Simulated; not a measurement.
Reactions of C$_{2}$H$_{5}$NSe, SMILES `CN=C[SeH]`.

Gas-phase electronic energies from the program, PBE0-D4/def2-TZVP geometries. CCSD(T)/CBS adds triple-zeta CCSD(T) − MP2 to the extrapolated MP2 energy (def2 sets, frozen cores). This one scheme is used for every species. Double bonds are as drawn, so ΔE can hold a change between cis and trans. Functionals use def2-TZVPP. For Se outer-core shells are correlated without core-valence functions, which leaves a few kJ/mol of doubt a bond. Scalar relativity is left out up to krypton. One conformer a species, not always the lowest.

| reaction | CCSD(T)/CBS(def2) (kcal/mol) |
| --- | --- |
| `C/N=C/[SeH]` + dimethylamine → `CNC[SeH]` + `C=NC` | 3.7 |
| `C/N=C/[SeH]` + `C#CNCN` → `C#CN(C)CN` + `N=C[SeH]` | ? |
| `C/N=C/[SeH]` + `C1=NC1` → `[SeH]C1=NC1` + `C=NC` | -1.5 |
| `C/N=C/[SeH]` + `C=CCl` → `C=C(Cl)[SeH]` + `C=NC` | 4.2 |

Task: Fill in the missing values. (An estimate is asked.)

Result: Computed: `C/N=C/[SeH]` + `C#CNCN` → `C#CN(C)CN` + `N=C[SeH]`: -0.1 kcal/mol.

Largest T1 diagnostic: 0.012, for `C#CNCN`.

Wall-clock times of runs on species here: CCSD(T)/def2-TZVPP single point (11 runs), 4.2 s to 16 min each. They ran on 2 to 4 threads of various Arm Neoverse and Intel Xeon processors (where recorded). Some shared hosts; development build.
